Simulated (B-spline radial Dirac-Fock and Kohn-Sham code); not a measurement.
Elastic scattering of 30.2 keV positrons by neutral astatine

These are calculated numbers from a radial finite-basis atomic code; the model is relativistic (Dirac) partial waves in the static field of the Dirac-Fock atom, without polarisation or absorption potentials.

| θ (°) | dσ/dΩ (a₀²/sr) |
| --- | --- |
| 5 | 9.48 |
| 10 | 1.16 |
| 15 | 0.318 |
| 20 | 0.129 |
| 25 | 0.0622 |
| 30 | 0.0334 |
| 35 | 0.0197 |
| 40 | 0.0124 |
| 45 | 0.00830 |
| 50 | 0.00581 |
| 55 | 0.00422 |
| 60 | 0.00316 |
| 65 | 0.00243 |
| 70 | 0.00191 |
| 75 | 0.00153 |
| 80 | 0.00125 |
| 85 | 0.00103 |
| 90 | 0.000870 |
| 95 | 0.000742 |
| 100 | 0.000642 |
| 105 | 0.000561 |
| 110 | 0.000496 |
| 115 | 0.000444 |
| 120 | 0.000401 |
| 125 | 0.000365 |
| 130 | 0.000336 |
| 135 | 0.000312 |
| 140 | 0.000292 |
| 145 | 0.000276 |
| 150 | 0.000263 |
| 155 | 0.000252 |
| 160 | 0.000244 |
| 165 | 0.000237 |
| 170 | 0.000233 |
| 175 | 0.000230 |

The total elastic cross section is 1.82 a₀², the first transport cross section 0.0219 a₀² and the second, weighted with (3/2) sin²θ, 0.0503 a₀². The mean deflection is ⟨1 − cos θ⟩ = 0.0121, and 0.15 % of the collisions scatter beyond 90°.
